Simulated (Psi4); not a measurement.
Input for Psi4:
```
memory 2 GB

molecule mol {
0 2
  C    -0.016699   -0.144733    2.054516
  C    -0.005726   -0.050217    0.705697
  C     0.004207    0.034133   -0.513104
  C     0.015858    0.137252   -1.950679
  H    -0.945061   -0.199820    2.594000
  H     0.902734   -0.165853    2.611411
  H    -0.000598    1.187288   -2.252760
  H     0.917223   -0.323779   -2.357243
  H    -0.860138   -0.356451   -2.373990
}

set basis 6-31g
set reference uks

energy('m06-2x')
print_variables()
```

Give the number of basis functions at the level Psi4 1.11 with M06-2X/6-31G.

46

What is the computed <S^2> (M06-2X/6-31G)?

0.772

Give the nuclear repulsion energy at the level M06-2X/6-31G.

94.5882 Eh

The <S^2> value belongs to the state on which the SCF converged, which isn't shown to be the lowest.
